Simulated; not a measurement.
Isolated molecules relaxed with PBE0-D4/def2-TZVP; ΔE leaves out vibrations. CCSD(T)/CBS is the MP2 limit (def2-TZVPP, def2-QZVPP) plus CCSD(T) − MP2 in def2-TZVPP, frozen cores. This one scheme is used for every species. DFT in def2-TZVPP. Each species was taken in one conformer, which may not be the lowest.

Consider the ligand exchange at the Si–C bond: `C=CC[SiH2]F` + `N[SiH](O)F` → `O[SiH](F)N[SiH2]F` + `C=CC`.

```
          level  ΔE (eV)
         B2PLYP    -0.77
            PBE    -0.67
CCSD/def2-TZVPP    -0.78
 CCSD/CBS(def2)    -0.77
```

(1) What does CCSD(T)/CBS give? (An estimate is asked.)

Largest T1 diagnostic among the species: 0.012.

## Answers

(1) The program gave: -0.76 eV. The listed levels differ from it by -0.01, 0.09, -0.02, -0.01 eV.

Leaving LDA and LC-ωPBE aside and taking each functional with its dispersion term where it has one, the values, not all of them listed here, spread over 0.15 eV, from BHLYP-D4 to revPBE-D4. From PBE to PBE0 (25 % exact exchange), in def2-TZVPP and without D4, ΔE moves by −0.03 eV. In def2-TZVPP, CCSD(T) changes the Hartree–Fock value by +0.10 eV (the triples alone add +0.01 eV) and MP2 changes it by +0.11 eV.

CCSD(T)/CBS has its own doubt, a few kJ/mol and more with outer-core shells, so smaller differences from it don't rank the levels.

Wall-clock times of runs on species here (8 to 12 atoms): PBE-D4/def2-TZVPP single point (4 runs), 1.1 to 3.6 s each on 2 threads, plus one NVIDIA H100 GPU for one of the runs; PBE0-D4/def2-TZVP vibrational analysis (3 runs), 38 to 81 s each on 2 threads, plus one NVIDIA H100 GPU for one of the runs. The processor was AMD EPYC 7R13 (where recorded). Some hosts and some GPUs were shared with other jobs. The program was a development build.
